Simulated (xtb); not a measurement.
xtb input:

```bash
xtb mol.xyz --gfn 2 --sp --chrg -1 --uhf 0
```
mol.xyz:
```
3

Si     0.28113023    -0.21772139     0.37791859
O      0.97574985    -0.05763724    -1.00385569
F     -1.30464689     0.38991083     0.30444279
```

Predict the final energy.

-10.77112 Eh (GFN2-xTB).
